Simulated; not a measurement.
A set of 12 reactions (redistribution), with CCSD(T)/CBS values in kJ/mol:

| reaction | ΔE |
| --- | --- |
| `[OH][Ga]([F])[CH2][SiH3]` + `OB[SiH2][AlH2]` → `[OH][Ga]([OH])[F]` + `[AlH2][SiH2]BC[SiH3]` | 69.6 |
| `[OH][GeH2][NH][SiH](O)F` + `C1C[SiH2]O1` → `O[SiH2][NH][GeH2][OH]` + `FC1CO[SiH2]1` | 277.1 |
| `CCOB(F)Cl` + `CN[Si](F)(Cl)OC` → `CCOB(Cl)Cl` + `CN[Si](F)(F)OC` | 3.1 |
| `CB(C)[SiH2]Cl` + `F[Si](F)(Cl)O[SiH3]` → `F[Si](F)(Cl)O[SiH2]Cl` + `CB(C)[SiH3]` | -9.0 |
| `OC[SiH2][SbH2]` + `C[SiH](N)Cl` → `N[SiH2]CO` + `C[SiH](Cl)[SbH2]` | 18.0 |
| `FC(F)(F)B(Cl)Cl` + `[Cl][Ge]([Cl])([Cl])[SeH]` → `ClB(Cl)[SeH]` + `F[C](F)(F)[Ge]([Cl])([Cl])[Cl]` | 20.5 |
| `B[SiH](F)CC` + `C[SiH2]BCl` → `B[SiH](F)BCl` + `CC[SiH2]C` | 3.9 |
| `OB1OC1S` + `O[SiH2][NH][GeH2][OH]` → `SC1BO1` + `[OH][GeH2][NH][SiH](O)O` | -14.7 |
| `[OH][GeH2][TeH]` + `C#CC[SiH3]` → `C#CC[TeH]` + `[OH][GeH2][SiH3]` | 94.2 |
| `[NH2][GeH2][NH][GeH2][NH2]` + `N[SiH2]C[SiH](N)F` → `N[SiH2][CH2][GeH2][NH2]` + `[NH2][GeH2][NH][SiH](N)F` | -46.0 |
| `OC[B](Cl)[GeH3]` + `C#C[SiH3]` → `OCBCl` + `[SiH3]C#[C][GeH3]` | -28.9 |
| `N=C=C[SiH2][GeH3]` + `[SiH3][GeH2][SiH2][GeH2][GeH3]` → `[GeH3][SiH2][GeH2][SiH2][GeH2][GeH3]` + `N=C=C[SiH3]` | -9.8 |

Program: an electronic-structure code. Geometries: PBE0-D4/def2-TZVP. ΔE: electronic, gas phase. CBS: MP2 limit from def2 TZ/QZ plus the TZ coupled-cluster correction, frozen cores. This one scheme is used for every species. DFT in def2-TZVPP. B3LYP here is the variant with VWN-RPA as its local correlation; programs differ in this. def2 core potentials past Kr. For Ga, Ge, Sb, Se, Te outer-core shells are correlated without core-valence functions, which leaves a few kJ/mol of doubt a bond. Scalar relativity is left out up to krypton. Each species was taken in one conformer, which may not be the lowest.

Task: Give the mean, mean absolute and largest difference (level minus CCSD(T)/CBS, kJ/mol) for: r2SCAN-D4, PBE0-D4, B3LYP-D4, ωB97X-V, ωB97M-V, PBE, r2SCAN, PBE0, B3LYP, HF/def2-TZVPP, MP2/def2-TZVPP, CCSD(T)/def2-TZVPP, SCS-MP2/def2-QZVPP, CCSD/CBS(def2). (An estimate is asked.)

Result: Computed: 
```csv
level,mean,mean absolute,largest
r2SCAN-D4,-0.1,3.2,-5.7
PBE0-D4,0.4,3.4,-12.6
B3LYP-D4,0.0,2.7,-12.2
ωB97X-V,0.1,3.0,-13.1
ωB97M-V,0.9,2.4,-7.5
PBE,-0.4,5.6,-22.2
r2SCAN,0.1,3.2,-5.9
PBE0,1.0,3.5,-13.0
B3LYP,1.1,4.3,-13.1
HF/def2-TZVPP,3.5,6.8,-16.7
MP2/def2-TZVPP,-0.5,3.3,9.0
CCSD(T)/def2-TZVPP,-0.8,1.8,-4.3
SCS-MP2/def2-QZVPP,-0.3,2.5,-9.4
CCSD/CBS(def2),0.8,1.0,2.6
```

The largest T1 diagnostic in the set is 0.016, for `SC1BO1` (customary mark 0.02).

CCSD(T)/CBS is a level of theory with its own doubt, and the functionals carry their triple-zeta basis error, so these figures describe this set and don't rank the functionals.

Wall times of runs on species here (5 to 20 atoms): PBE0-D4/def2-TZVPP single point (47 runs), 0.85 to 39 s each on 2 to 6 threads, plus one NVIDIA H100 GPU for 13 of the runs; B97M-V/def2-TZVPP single point (31 runs), 2.1 to 86 s each on 2 to 6 threads, plus one NVIDIA H100 GPU for 4 of the runs; PBE0-D4/def2-TZVP relaxation (47 runs), 4.7 s to 2.6 min each on 2 to 6 threads, plus one NVIDIA H100 GPU for 15 of the runs; PBE0-D4/def2-TZVP vibrational analysis (28 runs), 29 s to 3.2 min each on 2 to 4 threads, plus one NVIDIA H100 GPU for 3 of the runs. They ran on various AMD EPYC, Arm Neoverse and Intel Xeon processors (where recorded). Some hosts and some GPUs were shared, so the times are rough. The program was a development build.
